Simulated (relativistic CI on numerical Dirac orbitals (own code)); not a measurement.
# Md²⁰⁺: computed level list

Calculated at this level of theory: Dirac-Coulomb-Breit CI, orbitals from a KLI potential per configuration, QED by a radiative potential, unscaled Slater integrals (own radial code, finite nucleus).

Configuration list (outside the closed core [Xe] 4f14): 5d10 5f 6s2, 5d10 5f2 6s, 5d10 5f 6s 6p, 5d10 6s2 6p, 5d10 6s 6p2, 5d10 5f 6s 6d, 5d10 6s2 5g, 5d9 5f2 6s2, 5d10 6s2 6d, 5d10 5f2 6d, 5d10 5f 6s 6f, 5d10 5f3, 5d9 5f4, 5d10 6s 6p 6d, 5d10 6p2 6d, 5d10 6p 6d2. Double excitations out of closed p, d and f shells are left out; levels of such configurations are missing from the list, as are those of other unlisted configurations, and high levels can miss mixing partners.

The lowest level is 5d10 5f 6s2 2F°_5/2, with 100 % of that term; Hund's rules for 5d10 5f 6s2 give 2F° with J = 5/2, in agreement.

| No. | Configuration | Term | J | E (eV) | % | Lifetime (s) | jj configuration (%) |
| --- | --- | --- | --- | --- | --- | --- | --- |
| 1 | 5d10 5f 6s2 | 2F° | 5/2 | 0.0000 | 100 |  | 5f5/2 (100) |
| 2 | 5d10 5f 6s2 | 2F° | 7/2 | 3.4853 | 100 | 3.90e-03 | 5f7/2 (100) |
| 3 | 5d10 6s2 6p | 2P° | 1/2 | 14.4822 | 100 | 1.47e-03 | 6p1/2 (100) |
| 4 | 5f2(3H) 6s | 4H | 7/2 | 14.9011 | 89 | 1.24e-05 | 5f5/2^2 6s (96) |
| 5 | 5f2(3H) 6s | 4H | 9/2 | 15.7940 | 65 | 3.15e-06 | 5f5/2^2 6s (87) |
| 6 | 5f2(3F) 6s | 4F | 3/2 | 16.4183 | 84 | 3.63e-07 | 5f5/2^2 6s (88) |
| 7 | 5f2(3F) 6s | 4F | 5/2 | 17.1180 | 68 | 4.99e-07 | 5f5/2^2 6s (80) |
| 8 | 5f2(3H) 6s | 4H | 11/2 | 18.3547 | 92 | 3.44e-03 | 5f5/2 5f7/2 6s (95) |
| 9 | 5f2(1G) 6s | 2G | 9/2 | 18.8893 | 30 | 4.46e-07 | 5f5/2 5f7/2 6s (91) |
| 10 | 5f2(3F) 6s | 4F | 7/2 | 18.9865 | 86 | 1.56e-06 | 5f5/2 5f7/2 6s (98) |
| 11 | 5f2(3H) 6s | 2H | 9/2 | 19.9768 | 64 | 1.12e-06 | 5f5/2 5f7/2 6s (92) |
| 12 | 5f2(1G) 6s | 2G | 7/2 | 20.3355 | 56 | 3.43e-07 | 5f5/2 5f7/2 6s (90) |
| 13 | 5f2(3F) 6s | 2F | 5/2 | 20.3666 | 48 | 2.19e-07 | 5f5/2 5f7/2 6s (81) |
| 14 | 5f2(3H) 6s | 4H | 13/2 | 20.4232 | 87 | 8.34e-03 | 5f7/2^2 6s (53) |
| 15 | 5f2(3P) 6s | 4P | 1/2 | 20.9894 | 83 | 4.32e-06 | 5f5/2^2 6s (78) |
| 16 | 5f2(3P) 6s | 4P | 5/2 | 22.0980 | 48 | 1.56e-06 | 5f5/2 5f7/2 6s (98) |
| 17 | 5f2(3P) 6s | 4P | 3/2 | 22.1071 | 61 | 3.31e-07 | 5f5/2 5f7/2 6s (90) |
| 18 | 5f2(3H) 6s | 2H | 11/2 | 22.2470 | 56 | 1.04e-02 | 5f5/2 5f7/2 6s (82) |
| 19 | 5f2(1G) 6s | 2G | 9/2 | 22.8869 | 49 | 3.23e-07 | 5f7/2^2 6s (97) |
| 20 | 5f2(3P) 6s | 4P | 3/2 | 23.1395 | 36 | 1.63e-07 | 5f5/2 5f7/2 6s (79) |
| 21 | 5f2(1I) 6s | 2I | 13/2 | 24.0296 | 87 | 2.69e-03 | 5f5/2 5f7/2 6s (53) |
| 22 | 5f2(3F) 6s | 2F | 7/2 | 24.2888 | 71 | 8.10e-07 | 5f7/2^2 6s (92) |
| 23 | 5f2(1I) 6s | 2I | 11/2 | 24.5892 | 58 | 1.77e-03 | 5f7/2^2 6s (76) |
| 24 | 5f2(3P) 6s | 2P | 1/2 | 24.6660 | 87 | 1.51e-06 | 5f5/2 5f7/2 6s (87) |
| 25 | 5f2(1D) 6s | 2D | 5/2 | 25.5851 | 48 | 1.51e-07 | 5f7/2^2 6s (98) |
| 26 | 5f2(3P) 6s | 2P | 3/2 | 27.0656 | 74 | 4.58e-08 | 5f7/2^2 6s (79) |
| 27 | 5d10 5f 6s 6p | 4G | 5/2 | 28.8657 | 64 | 2.72e-09 | 5f5/2 6s 6p1/2 (99) |
| 28 | 5f2(1S) 6s | 2S | 1/2 | 31.1534 | 83 | 7.84e-08 | 5f7/2^2 6s (89) |
| 29 | 5d10 5f 6s 6p | 4G | 7/2 | 31.3032 | 49 | 2.73e-10 | 5f5/2 6s 6p1/2 (89) |
| 30 | 5d10 5f 6s 6p | 4F | 3/2 | 32.1433 | 55 | 2.56e-10 | 5f5/2 6s 6p1/2 (96) |
| 31 | 5d10 5f 6s 6p | 2D | 5/2 | 32.3734 | 24 | 2.24e-10 | 5f5/2 6s 6p1/2 (92) |
| 32 | 5d10 5f 6s 6p | 4D | 7/2 | 33.0128 | 40 | 1.32e-09 | 5f7/2 6s 6p1/2 (93) |
| 33 | 5d10 5f3 | 4I° | 9/2 | 33.0986 | 74 | 3.68e-05 | 5f5/2^3 (90) |
| 34 | 5d10 5f 6s 6p | 4G | 9/2 | 35.4393 | 35 | 2.46e-10 | 5f7/2 6s 6p1/2 (98) |
| 35 | 5d10 5f3 | 4I° | 11/2 | 35.7859 | 92 | 6.23e-05 | 5f5/2^2 5f7/2 (96) |
| 36 | 5d10 5f3 | 4F° | 3/2 | 35.9281 | 50 | 6.45e-06 | 5f5/2^3 (89) |
| 37 | 5d10 5f 6s 6p | 2F | 5/2 | 36.1052 | 41 | 2.22e-10 | 5f7/2 6s 6p1/2 (92) |
| 38 | 5d10 5f 6s 6p | 2G | 7/2 | 36.4068 | 50 | 1.93e-10 | 5f7/2 6s 6p1/2 (96) |
| 39 | 5d10 5f3 | 4G° | 5/2 | 37.4139 | 45 | 7.59e-06 | 5f5/2^3 (74) |
| 40 | 5d10 5f3 | 2G° | 9/2 | 37.5483 | 35 | 8.44e-06 | 5f5/2^2 5f7/2 (88) |
| 41 | 5d10 5f3 | 4I° | 13/2 | 37.6913 | 76 | 3.65e-05 | 5f5/2^2 5f7/2 (60) |
| 42 | 5d10 5f3 | 4F° | 5/2 | 38.4109 | 54 | 9.65e-06 | 5f5/2^2 5f7/2 (89) |
| 43 | 5d10 5f3 | 4S° | 3/2 | 38.4335 | 49 | 4.34e-06 | 5f5/2^2 5f7/2 (94) |
| 44 | 5d10 5f3 | 2G° | 7/2 | 38.5602 | 50 | 7.65e-06 | 5f5/2^2 5f7/2 (96) |
| 45 | 5d10 5f3 | 4I° | 15/2 | 39.1119 | 51 | 2.90e-05 | 5f5/2^2 5f7/2 (58) |
| 46 | 5d10 5f3 | 4G° | 7/2 | 39.5251 | 67 | 1.06e-05 | 5f5/2^2 5f7/2 (88) |
| 47 | 5d10 5f3 | 2K° | 13/2 | 40.4239 | 71 | 1.75e-05 | 5f5/2 5f7/2^2 (64) |
| 48 | 5d10 5f3 | 2H° | 11/2 | 40.5216 | 49 | 4.17e-06 | 5f5/2^2 5f7/2 (63) |
| 49 | 5d10 5f3 | 4F° | 9/2 | 40.6058 | 51 | 8.42e-06 | 5f5/2 5f7/2^2 (66) |
| 50 | 5d10 5f3 | 2P° | 1/2 | 40.6866 | 51 | 4.21e-06 | 5f5/2^2 5f7/2 (95) |
| 51 | 5d10 5f3 | 4D° | 3/2 | 40.7218 | 38 | 6.30e-06 | 5f5/2^2 5f7/2 (70) |
| 52 | 5d10 5f3 | 4D° | 5/2 | 40.9583 | 41 | 4.60e-06 | 5f5/2^2 5f7/2 (86) |
| 53 | 5d10 5f3 | 4G° | 9/2 | 41.5523 | 64 | 1.22e-05 | 5f5/2 5f7/2^2 (77) |
| 54 | 5d10 5f3 | 2G° | 7/2 | 41.6198 | 48 | 5.21e-06 | 5f5/2 5f7/2^2 (95) |
| 55 | 5d10 5f3 | 2L° | 15/2 | 41.7060 | 54 | 6.77e-05 | 5f5/2^2 5f7/2 (40) |
| 56 | 5d10 5f3 | 2H° | 11/2 | 42.1164 | 71 | 6.80e-06 | 5f5/2 5f7/2^2 (55) |
| 57 | 5d10 5f3 | 2D° | 3/2 | 42.3054 | 38 | 2.99e-06 | 5f5/2 5f7/2^2 (76) |
| 58 | 5d10 5f3 | 2D° | 5/2 | 42.9549 | 73 | 2.99e-06 | 5f5/2 5f7/2^2 (92) |
| 59 | 5d10 5f3 | 4G° | 11/2 | 43.4769 | 54 | 4.42e-06 | 5f5/2 5f7/2^2 (86) |
| 60 | 5d10 5f3 | 2H° | 9/2 | 43.5605 | 61 | 6.73e-06 | 5f5/2 5f7/2^2 (63) |
| 61 | 5d10 5f3 | 4D° | 1/2 | 43.7230 | 51 | 4.54e-06 | 5f5/2 5f7/2^2 (95) |
| 62 | 5d10 5f3 | 4D° | 7/2 | 44.0517 | 88 | 5.07e-06 | 5f5/2 5f7/2^2 (64) |
| 63 | 5d10 5f3 | 2I° | 13/2 | 44.1624 | 92 | 2.35e-06 | 5f5/2 5f7/2^2 (97) |
| 64 | 5d10 5f3 | 2D° | 3/2 | 44.4547 | 48 | 3.96e-06 | 5f5/2 5f7/2^2 (85) |
| 65 | 5d10 5f3 | 2L° | 17/2 | 44.5474 | 100 | 4.79e-03 | 5f5/2 5f7/2^2 (100) |
| 66 | 5d10 5f3 | 2K° | 15/2 | 44.9216 | 54 | 1.90e-05 | 5f7/2^3 (67) |
| 67 | 5d10 5f3 | 2G° | 9/2 | 45.1253 | 52 | 3.45e-06 | 5f7/2^3 (78) |
| 68 | 5d10 5f3 | 2F° | 5/2 | 45.2675 | 52 | 1.72e-06 | 5f5/2 5f7/2^2 (93) |
| 69 | 5d10 5f3 | 2D° | 3/2 | 46.6154 | 50 | 2.33e-06 | 5f7/2^3 (88) |
| 70 | 5d10 5f3 | 2H° | 11/2 | 46.8870 | 60 | 3.32e-06 | 5f7/2^3 (80) |

Energies count from the lowest computed level; ° marks odd parity; lifetimes are radiative, by E1, M1, E2, M2, E3 decay to levels of this space only. Percentages are summed over parent terms; the parents shown are those of the largest component, closed shells are left out there. Filled j subshells are mostly left out of the jj labels.

The mean weight of the leading LS term, summed over parents, in these 70 levels is 62 %, and that of the leading jj configuration (from the same eigenvectors) 84 %, so jj coupling describes them better and the LS labels are nominal.

At this charge transitions that keep the count of f electrons are usually good to a few per cent. Terms inside the open d or f shell come out 10 to 20 % too wide with unscaled integrals. Levels that differ in their count of f electrons can be misplaced by several ten thousand cm⁻¹, since the correlation energy of f electrons is missing or only estimated; rates across such gaps can be off by orders of magnitude.

LS names give the leading component of a level, which can be under half, so a name can repeat, a term be missing and a line seem to break the LS rules.

The run behind this took 3.3 s (wall time) on one thread of Arm Neoverse N1. The host was shared, so the time is rough.
